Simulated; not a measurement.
All-electron atom: the polonium ion Po45+ in [Kr] 4d3 (the NIST ground configuration).

Calculated with a radial shooting solver on a logarithmic mesh with Libxc functionals: non-relativistic Kohn-Sham, PBE, spin-polarised, spherical densities, point nucleus; open shells are filled with parallel spins first (spin-orbit coupling, left out, can overturn this in heavy ions); relativity is left out, which matters for an element this heavy.

Energy parts (eV):
total: -525634.27
kinetic: 525573.85
electron-nucleus: -1156352.13
Hartree: 112998.68
exchange-correlation: -7854.67

Orbitals (lengths in bohr, moments of r in powers of bohr; r(90%) holds 90 % of the orbital's charge):
[
 {"orbital": "1s up", "occ.": "1", "eigenvalue (eV)": "-85246.30", "r(90%)": "0.0320"},
 {"orbital": "1s down", "occ.": "1", "eigenvalue (eV)": "-85246.21", "r(90%)": "0.0320"},
 {"orbital": "2s up", "occ.": "1", "eigenvalue (eV)": "-16254.34", "r(90%)": "0.116"},
 {"orbital": "2s down", "occ.": "1", "eigenvalue (eV)": "-16249.80", "r(90%)": "0.116"},
 {"orbital": "2p up", "occ.": "3", "eigenvalue (eV)": "-15749.06", "r(90%)": "0.103"},
 {"orbital": "2p down", "occ.": "3", "eigenvalue (eV)": "-15745.57", "r(90%)": "0.103"},
 {"orbital": "3s up", "occ.": "1", "eigenvalue (eV)": "-5487.044", "r(90%)": "0.272"},
 {"orbital": "3s down", "occ.": "1", "eigenvalue (eV)": "-5484.492", "r(90%)": "0.272"},
 {"orbital": "3p up", "occ.": "3", "eigenvalue (eV)": "-5252.464", "r(90%)": "0.264"},
 {"orbital": "3p down", "occ.": "3", "eigenvalue (eV)": "-5249.985", "r(90%)": "0.263"},
 {"orbital": "3d up", "occ.": "5", "eigenvalue (eV)": "-4821.829", "r(90%)": "0.237"},
 {"orbital": "3d down", "occ.": "5", "eigenvalue (eV)": "-4818.353", "r(90%)": "0.237"},
 {"orbital": "4s up", "occ.": "1", "eigenvalue (eV)": "-2585.665", "r(90%)": "0.520"},
 {"orbital": "4s down", "occ.": "1", "eigenvalue (eV)": "-2575.753", "r(90%)": "0.521"},
 {"orbital": "4p up", "occ.": "3", "eigenvalue (eV)": "-2480.217", "r(90%)": "0.519"},
 {"orbital": "4p down", "occ.": "3", "eigenvalue (eV)": "-2470.213", "r(90%)": "0.520"},
 {"orbital": "4d up", "occ.": "3", "eigenvalue (eV)": "-2292.877", "r(90%)": "0.511"},
 {"orbital": "4d down", "occ.": "0", "eigenvalue (eV)": "-2282.647", "r(90%)": "0.512"}
]

The highest occupied level is 4d up at -2292.9 eV. For comparison, the ionisation energy in NIST's Atomic Spectra Database is 2345 eV (theoretical). In exact Kohn-Sham theory the highest level is minus the ionisation energy; the functional's error, spin-orbit coupling or QED terms that a run lacks, the filling of open shells and the uncertainty of a tabulated value can all part the two. Virial ratio -V/T = 2.00011. Summed over all electrons, <r^2> = 2.255 bohr^2, which gives a Langevin (diamagnetic) susceptibility term of -1.79 x 10^-6 cm^3/mol. The density falls to 0.001 e/bohr^3 at r = 0.96 bohr. The electron density at the nucleus is 4.269e+05 e/bohr^3. The spin density at the nucleus is -4.504 e/bohr^3 (1s -0.782, 2s -4.256, 3s -5.798, 4s 6.332). Spin moment in Bohr magnetons: 3.

Cost: the calculation behind this needed 0.13 s of wall time on one thread (processor not recorded).
